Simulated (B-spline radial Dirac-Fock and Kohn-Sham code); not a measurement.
# Photoemission from Po at 12100 eV, detector at θ = 54.7°, φ = 0°

System: the free polonium atom in the configuration [Xe] 4f14 5d10 6s2 6p4. The computed values come from a B-spline atomic structure program: Dirac-Hartree-Slater photoionisation with a Latter tail; cross sections with all multipoles, angular parameters from the dipole term and its interference with E2. Thresholds are tabulated edges, those marked * orbital energies of the model. For linearly polarised light dσ/dΩ = σ/(4π) [1 + β P₂(cos θ) + (δ + γ cos²θ) sin θ cos φ], with θ from the polarisation vector and φ the angle between the beam and the projection of the electron momentum on the plane normal to the polarisation. The dipole factor is 1 + βP₂ and the non-dipole term is the rest of the bracket. Open shells are filled statistically over j.

```
subshell  threshold (eV)  σ (kb)     β      γ       δ  dipole factor  non-dipole term  dσ/dΩ (kb/sr)
      3s          4149.0    3.30  1.91  -0.15  -0.005          1.002           -0.044          0.251
   3p1/2          3854.0    4.26  1.58   0.39   0.007          1.001           +0.113          0.378
   3p3/2          3302.0    7.08  1.71   0.54   0.035          1.002           +0.177          0.664
   3d3/2          2798.0    3.52  1.25   1.54   0.183          1.001           +0.569          0.440
   3d5/2          2683.0    4.48  1.11   1.53   0.209          1.001           +0.589          0.567
      4s           995.0   0.917  1.91  -0.19  -0.005          1.002           -0.055         0.0691
   4p1/2           851.0    1.05  1.59   0.61   0.004          1.001           +0.169         0.0974
   4p3/2           705.0    1.68  1.73   0.76   0.029          1.002           +0.231          0.165
   4d3/2           500.0   0.770  1.24   1.65   0.164          1.001           +0.583         0.0971
   4d5/2           473.0   0.973  1.07   1.61   0.198          1.001           +0.599          0.124
   4f5/2           184.0  0.0772  0.70   1.76   0.484          1.001           +0.874         0.0115
   4f7/2           184.0  0.0927  0.67   1.72   0.505          1.001           +0.880         0.0139
      5s           177.0   0.211  1.91  -0.18  -0.005          1.002           -0.052         0.0159
   5p1/2           132.0   0.214  1.59   0.66   0.004          1.001           +0.182         0.0202
   5p3/2           104.0   0.333  1.73   0.80   0.028          1.002           +0.242         0.0330
   5d3/2          41.47*   0.110  1.24   1.66   0.161          1.001           +0.585         0.0139
   5d5/2          37.74*   0.136  1.06   1.62   0.196          1.001           +0.601         0.0173
      6s          19.81*  0.0312  1.91  -0.18  -0.005          1.002           -0.052        0.00235
   6p1/2           9.81*  0.0150  1.59   0.66   0.004          1.001           +0.184        0.00141
   6p3/2           7.07*  0.0195  1.73   0.81   0.028          1.002           +0.244        0.00193
```
